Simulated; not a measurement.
The gradient vanishes at this geometry of AlBr3 (point group D3h).

```xyz
4

Al     0.0000     0.0000     0.0001
Br    -1.6552    -1.5039    -0.1083
Br    -0.2936     2.0509    -0.8489
Br     1.9488    -0.5470     0.9571
```
Charge 0, spin multiplicity 1.

**Question.** Minimum or saddle, according to B3LYP (VWN5)-D3(BJ)/def2-TZVP, restricted?

**Answer.** Minimum. Vibrational wavenumbers (cm⁻¹): 90, 90, 169, 227, 499, 499. The finite-difference Hessian keeps the D3 coordination weights fixed.
